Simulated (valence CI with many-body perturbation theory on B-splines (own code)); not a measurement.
## Es LXVII: electric-dipole lines

Method: configuration interaction combined with many-body perturbation theory (CI+MBPT): five valence electrons over a frozen Dirac-Fock core [Ar] 3d10, a basis of 11 s, 11 p, 10 d, 8 f, 5 g, 2 h functions for each j, with the one-electron correlation potential Σ1 (screened to all orders), the two-electron term Σ2, the three-electron term Σ3, Breit, model QED; selected single and double excitations, second order for the rest, scaled by the run's own slope (own B-spline code, finite nucleus).

No measured spectrum was set against this ion. As an estimate, large intervals hold to a few tenths of a per cent, small ones and those within an open d or f shell to about a per cent. Among the levels kept, up to 2100 cm⁻¹ of a level comes from second order outside the variational space, and about a tenth of that is noise between levels of different J, which matters for small intervals.

Lines 101 to 150 of 519 in falling wavelength, among levels below 1435.0 eV, chosen from the strongest by gf and those to the six lowest levels. Wavelengths and rates use the calculated energies. Electric multipoles are in the length gauge, E1 and E2 with the static RPA response of the core. Weak lines are less certain than strong ones. Lines between different terms over intervals too small for the method are left out, as are lines whose strength nearly cancels. Where a level lies close to another of its J and parity, the split of strength between their lines is uncertain. The highest levels of a list are the least certain.

Levels are named by their leading jj configuration (3d3/2^4 stands for four electrons in 3d with j = 3/2), which in mixed levels can hold well under half, so a name can repeat and another be missing. Letters in brackets count levels of one name in rising energy.

```csv
λ vac (nm),Upper,Lower,A (s⁻¹),S (a.u.) with core polarisation,S without
4.416,(4s^2 4p1/2 4p3/2 4d3/2) J=1/2 [b],(4s^2 4p1/2 4p3/2^2) J=3/2,4.40e+10,3.74e-03,3.90e-03
4.308,(4s^2 4p1/2 4p3/2 4f7/2) J=5/2 [a],(4s^2 4p1/2 4p3/2 4d5/2) J=5/2 [b],7.80e+10,1.85e-02,1.92e-02
4.293,(4s^2 4p1/2 4p3/2 4f7/2) J=7/2 [c],(4s^2 4p1/2 4p3/2 4d5/2) J=7/2 [b],5.97e+10,1.86e-02,1.94e-02
4.289,(4s 4p1/2^2 4p3/2 4f7/2) J=7/2 [b],(4s 4p1/2^2 4p3/2 4d5/2) J=5/2 [b],1.50e+11,4.67e-02,4.84e-02
4.276,(4s^2 4p1/2 4p3/2 4f7/2) J=9/2 [b],(4s^2 4p1/2 4p3/2 4d5/2) J=7/2 [b],1.38e+11,5.33e-02,5.52e-02
4.276,(4s 4p1/2^2 4p3/2 4f7/2) J=3/2,(4s 4p1/2^2 4p3/2 4d5/2) J=1/2,1.55e+11,2.40e-02,2.49e-02
4.266,(4s^2 4p1/2 4d3/2 4f7/2) J=7/2 [b],(4s^2 4p1/2 4p3/2 4f5/2) J=5/2 [c],8.13e+10,2.49e-02,2.58e-02
4.257,(4s^2 4p1/2 4p3/2 4f7/2) J=7/2 [c],(4s^2 4p1/2 4p3/2 4d5/2) J=5/2 [b],9.15e+10,2.79e-02,2.89e-02
4.225,(4s^2 4p1/2 4p3/2 4f7/2) J=3/2,(4s^2 4p1/2 4p3/2 4d5/2) J=1/2,2.33e+11,3.46e-02,3.59e-02
4.218,(4s^2 4p1/2 4p3/2 4f7/2) J=5/2 [b],(4s^2 4p1/2 4p3/2 4d5/2) J=3/2 [b],2.46e+11,5.47e-02,5.67e-02
4.204,(4s 4p1/2^2 4p3/2 4f7/2) J=9/2 [a],(4s 4p1/2^2 4p3/2 4d5/2) J=7/2 [a],1.57e+11,5.74e-02,5.95e-02
4.200,(4s^2 4p1/2 4d3/2 4f7/2) J=5/2 [b],(4s^2 4p1/2 4p3/2 4f5/2) J=3/2 [b],6.80e+10,1.49e-02,1.55e-02
4.190,(4s 4p1/2^2 4p3/2 4f7/2) J=7/2 [a],(4s 4p1/2^2 4p3/2 4d5/2) J=7/2 [a],7.93e+10,2.30e-02,2.39e-02
4.176,(4s 4p1/2^2 4p3/2 4f5/2) J=7/2 [b],(4s 4p1/2^2 4p3/2 4d5/2) J=5/2 [a],8.78e+10,2.52e-02,2.62e-02
4.160,(4s^2 4p1/2 4d3/2 4f7/2) J=9/2 [a],(4s^2 4p1/2 4d3/2 4d5/2) J=9/2,6.58e+10,2.34e-02,2.43e-02
4.159,(4s^2 4p1/2 4d3/2 4f7/2) J=5/2 [a],(4s^2 4p1/2 4d3/2 4d5/2) J=3/2 [a],1.67e+11,3.56e-02,3.70e-02
4.150,(4s 4p1/2^2 4p3/2 4f7/2) J=5/2 [b],(4s 4p1/2^2 4p3/2 4d5/2) J=3/2 [b],2.39e+11,5.05e-02,5.23e-02
4.148,(4s 4p1/2^2 4p3/2 4f7/2) J=5/2 [a],(4s 4p1/2^2 4p3/2 4d5/2) J=3/2 [a],2.66e+11,5.63e-02,5.85e-02
4.130,(4s^2 4p1/2^2 4f7/2) J=7/2,(4s^2 4p1/2^2 4d5/2) J=5/2,4.77e+11,1.33e-01,1.37e-01
4.120,(4s^2 4p1/2 4d3/2 4f7/2) J=5/2 [b],(4s^2 4p1/2 4d3/2 4d5/2) J=3/2 [b],3.12e+11,6.46e-02,6.71e-02
4.118,(4s^2 4p1/2 4d3/2 4f7/2) J=7/2 [a],(4s^2 4p1/2 4d3/2 4d5/2) J=5/2,3.19e+11,8.80e-02,9.14e-02
4.109,(4s^2 4p1/2 4d3/2 4f7/2) J=3/2,(4s^2 4p1/2 4d3/2 4d5/2) J=1/2,3.72e+11,5.09e-02,5.29e-02
4.107,(4s^2 4p1/2 4d3/2 4f7/2) J=9/2 [a],(4s^2 4p1/2 4d3/2 4d5/2) J=7/2,3.53e+11,1.21e-01,1.25e-01
4.103,(4s^2 4p1/2 4d3/2 4f5/2) J=5/2 [b],(4s^2 4p1/2 4d3/2 4d5/2) J=3/2 [a],1.51e+11,3.09e-02,3.21e-02
4.102,(4s^2 4p1/2 4p3/2 4f7/2) J=7/2 [b],(4s^2 4p1/2 4p3/2 4d5/2) J=5/2 [a],2.63e+11,7.18e-02,7.45e-02
4.096,(4s^2 4p1/2 4d3/2 4f7/2) J=5/2 [a],(4s^2 4p1/2 4d3/2 4d5/2) J=5/2,9.75e+10,1.98e-02,2.06e-02
4.090,(4s 4p1/2^2 4p3/2 4f7/2) J=7/2 [a],(4s 4p1/2^2 4p3/2 4d5/2) J=5/2 [a],2.24e+11,6.04e-02,6.27e-02
4.088,(4s^2 4p1/2 4d3/2 4f7/2) J=7/2 [b],(4s^2 4p1/2 4p3/2 4f5/2) J=5/2 [b],2.43e+11,6.55e-02,6.80e-02
4.082,(4s^2 4p1/2 4d3/2 4f7/2) J=7/2 [a],(4s^2 4p1/2 4d3/2 4d5/2) J=7/2,1.48e+11,3.97e-02,4.12e-02
4.079,(4s^2 4p1/2 4d3/2 4f7/2) J=3/2,(4s^2 4p1/2 4d3/2 4d5/2) J=3/2 [a],2.05e+11,2.75e-02,2.86e-02
4.076,(4s 4p1/2^2 4p3/2 4f7/2) J=7/2 [b],(4s 4p1/2^2 4p3/2 4d5/2) J=7/2 [b],7.83e+10,2.09e-02,2.17e-02
4.073,(4s^2 4p1/2 4d3/2 4f7/2) J=11/2,(4s^2 4p1/2 4d3/2 4d5/2) J=9/2,3.34e+11,1.34e-01,1.39e-01
4.068,(4s^2 4p1/2 4p3/2 4f7/2) J=5/2 [a],(4s^2 4p1/2 4p3/2 4d5/2) J=3/2 [a],4.90e+11,9.76e-02,1.01e-01
4.062,(4s 4p1/2^2 4p3/2 4f7/2) J=9/2 [b],(4s 4p1/2^2 4p3/2 4d5/2) J=7/2 [b],3.65e+11,1.21e-01,1.25e-01
4.060,(4s^2 4p1/2 4p3/2 4f7/2) J=7/2 [c],(4s^2 4p1/2 4p3/2 4d5/2) J=5/2 [a],1.36e+11,3.60e-02,3.74e-02
4.043,(4s 4p1/2^2 4p3/2 4f7/2) J=3/2,(4s 4p1/2^2 4p3/2 4d5/2) J=3/2 [a],1.34e+11,1.74e-02,1.81e-02
4.042,(4s^2 4p1/2 4d3/2 4f5/2) J=5/2 [b],(4s^2 4p1/2 4d3/2 4d5/2) J=5/2,1.11e+11,2.17e-02,2.26e-02
4.038,(4s^2 4p1/2 4d3/2 4f7/2) J=9/2 [b],(4s^2 4p1/2 4p3/2 4f5/2) J=7/2 [b],1.52e+11,4.92e-02,5.12e-02
4.033,(4s 4p1/2^2 4p3/2 4f7/2) J=5/2 [a],(4s 4p1/2^2 4p3/2 4d5/2) J=5/2 [a],1.70e+11,3.30e-02,3.43e-02
4.024,(4s^2 4p1/2 4d3/2 4f7/2) J=9/2 [b],(4s^2 4p1/2 4p3/2 4f5/2) J=7/2 [a],1.98e+11,6.35e-02,6.60e-02
4.001,(4s^2 4p1/2 4p3/2 4f7/2) J=11/2,(4s^2 4p1/2 4p3/2 4d5/2) J=9/2,5.51e+11,2.09e-01,2.17e-01
3.985,(4s^2 4p1/2 4p3/2 4f7/2) J=9/2 [b],(4s^2 4p1/2 4p3/2 4d5/2) J=9/2,1.81e+11,5.67e-02,5.89e-02
3.977,(4s 4p1/2^2 4p3/2 4f7/2) J=11/2,(4s 4p1/2^2 4p3/2 4d5/2) J=9/2,5.10e+11,1.90e-01,1.97e-01
3.966,(4s^2 4p1/2 4p3/2 4f7/2) J=9/2 [a],(4s^2 4p1/2 4p3/2 4d5/2) J=7/2 [a],6.36e+11,1.96e-01,2.04e-01
3.943,(4s^2 4p1/2 4p3/2 4f7/2) J=5/2 [b],(4s^2 4p1/2 4p3/2 4d5/2) J=5/2 [a],2.58e+11,4.69e-02,4.88e-02
3.933,(4s 4p1/2^2 4p3/2 4f7/2) J=9/2 [b],(4s 4p1/2^2 4p3/2 4d5/2) J=7/2 [a],1.68e+11,5.05e-02,5.24e-02
3.924,(4s^2 4p1/2 4p3/2 4f7/2) J=7/2 [b],(4s^2 4p1/2 4p3/2 4d5/2) J=7/2 [a],6.77e+10,1.62e-02,1.68e-02
3.915,(4s 4p1/2^2 4p3/2 4f7/2) J=9/2 [a],(4s 4p1/2^2 4p3/2 4d5/2) J=9/2,1.72e+11,5.10e-02,5.30e-02
3.888,(4s^2 4p1/2 4p3/2 4f7/2) J=3/2,(4s^2 4p1/2 4p3/2 4d5/2) J=3/2 [a],2.49e+11,2.89e-02,3.00e-02
3.886,(4s^2 4p1/2 4p3/2 4f7/2) J=7/2 [c],(4s^2 4p1/2 4p3/2 4d5/2) J=7/2 [a],9.50e+10,2.20e-02,2.29e-02
```

Cost: the run behind this took 7.2 min on one thread of Intel Xeon Platinum 8259CL (Skylake/Cascade Lake). The host was shared, so the time is rough.
